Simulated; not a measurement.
Reaction (formal exchange of groups at a Ga–O bond): `[NH2][GaH][OH]` + `CCF` → `C[CH](F)[GaH][NH2]` + H₂O

Computed with an electronic-structure code on PBE0-D4/def2-TZVP structures; ΔE is electronic, products minus reactants. CBS: MP2 limit from def2 TZ/QZ plus the TZ coupled-cluster correction, frozen cores. This one scheme is used for every species. Functionals use def2-TZVPP. B3LYP here is the variant with VWN-RPA as its local correlation; programs differ in this. For Ga outer-core shells are correlated without core-valence functions, which leaves a few kJ/mol of doubt a bond. Scalar relativity is left out up to krypton. Each species was taken in one conformer, which may not be the lowest.

```
             level  ΔE (kcal/mol)  difference from CCSD(T)/CBS
            PBE-D4           19.6                         -1.2
         r2SCAN-D4           22.1                          1.3
           PBE0-D4           20.6                         -0.2
          B3LYP-D4           21.6                          0.8
           ωB97X-V           22.5                          1.7
           ωB97M-V           21.6                          0.8
            B2PLYP           23.7                          2.9
               PBE           20.8                          0.0
            r2SCAN           22.4                          1.6
              PBE0           21.7                          0.9
             B3LYP           23.5                          2.7
     HF/def2-TZVPP           28.1                          7.3
    MP2/def2-TZVPP           22.9                          2.1
SCS-MP2/def2-TZVPP           24.0                          3.2
   CCSD/def2-TZVPP           22.9                          2.1
CCSD(T)/def2-TZVPP           22.3                          1.5
     HF/def2-QZVPP           28.3                          7.5
    MP2/def2-QZVPP           22.1                          1.3
SCS-MP2/def2-QZVPP           23.3                          2.5
      HF/CBS(def2)           28.3                          7.5
     MP2/CBS(def2)           21.4                          0.6
    CCSD/CBS(def2)           21.5                          0.7
       CCSD(T)/CBS           20.8                            0
```

Largest T1 diagnostic among the species: 0.014.

In def2-TZVPP, CCSD(T) changes the Hartree–Fock value by −5.8 kcal/mol (the triples alone add −0.6 kcal/mol) and MP2 changes it by −5.2 kcal/mol. The D4 term adds −1.9 kcal/mol with B3LYP and −1.1 kcal/mol with PBE0; it sums over pairs of atoms, weighted by their polarisabilities, and B3LYP, whose exchange is more repulsive, gets the larger term. From PBE to PBE0 (25 % exact exchange), in def2-TZVPP and without D4, ΔE moves by +0.9 kcal/mol.

CCSD(T)/CBS has its own doubt, a few kJ/mol and more with outer-core shells, so smaller differences from it don't rank the levels.

Wall times of runs on species here (3 to 12 atoms): CCSD(T)/def2-QZVPP single point, 1.4 s on 2 threads; PBE0-D4/def2-TZVPP single point (4 runs), 0.2 to 3.8 s each on 2 to 4 threads; r2SCAN-D4/def2-TZVPP single point (4 runs), 0.45 to 6 s each on 2 to 4 threads; wB97M-V/def2-TZVPP single point (4 runs), 0.55 to 14 s each on 2 to 4 threads; MP2/def2-QZVPP single point (3 runs), 10 to 32 s each on 2 to 4 threads; PBE0-D4/def2-TZVP vibrational analysis (3 runs), 0.8 to 56 s each on 2 threads. The processor was Arm Neoverse V2 (where recorded). Some hosts were shared, and the program was a development build.
